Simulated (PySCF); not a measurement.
Calculated properties of `CCC(CC)C(=O)[O-]`

Compound: C₆H₁₁O₂ (charge -1).
Numbering: `[CH3:1][CH2:2][CH:3]([CH2:4][CH3:5])[C:6](=[O:7])[O-:8]` (hydrogens: H9, H10, H11 on C1; H12, H13 on C2; H14 on C3; H15, H16 on C4; H17, H18, H19 on C5)

Some functional groups and rings: carboxylate.

From GFN2-xTB geometry:

```yaml
Point_group_of_the_GFN2-xTB_geometry: Cs
Rotational_constants_A_B_C_of_the_GFN2-xTB_geometry: 2.398, 1.674, 1.261 GHz
```

PBE0/pcSseg-1 ground state and GIAO shieldings, non-relativistic (PySCF):

```yaml
HOMO_energy: -1.09 eV
LUMO_energy: 5.20 eV
HOMO–LUMO_gap: 6.29 eV
Lowest_Hirshfeld_atomic_charge: -0.44 e on O7
Highest_Hirshfeld_atomic_charge: +0.12 e on C6
13C_chemical_shifts_computed_TMS_as_zero_by_class: 174.9 (C6), 63.1 (C3), 34.4 (C2/C4), 16.8 (C1/C5) ppm
1H_chemical_shifts_computed_TMS_as_zero_by_class: 1.97 (H12/H15), 1.23 (H14), 0.95 (H9/H10/H11/H17/H18/H19), 0.72 (H13/H16) ppm
Isotropic_shieldings_of_nuclei_other_than_C_and_H_by_class: -46 (O7), 45 (O8) ppm
Mayer_bond_orders_between_heavy_atoms: C1–C2 1.06, C2–C3 1.00, C3–C4 1.00, C4–C5 1.06, C3–C6 0.86, C6–O7 1.74, C6–O8 1.72
```

Monoisotopic mass of the ion (most abundant isotopes, electron mass counted): 115.0765 u.

The rotational constants make it an asymmetric top with κ = (2B − A − C)/(A − C) = -0.27, nearer the prolate limit (−1). With B = h/(8π²I), that is 505.379 GHz u Å² over I, the principal moments of inertia are 210.7, 301.9 and 400.7 u Å² (most abundant isotopes).

The structure is a single GFN2-xTB conformer in the gas phase; no vibrational or solvent corrections. NMR classes are plain means over equivalent atoms (diastereotopic ones count apart unless rotation or inversion swaps them), as if these changed places fast; in this geometry the members of some classes differ. No diffuse functions stand in pcSseg-1, which bears on an anion's orbital energies.

For the NMR shielding job (PBE0/pcSseg-1), on x86-64 server, one thread, no GPU, shared host, this took 24 s wall.

Shape of the structure used: `[CH3:1][CH2:2][CH:3]([CH2:4][CH3:5])[C:6](=[O:7])[O-:8]`: C1–C2–C3–C4 -174°, C2–C3–C4–C5 174°, C2–C3–C6–O7 -120°.
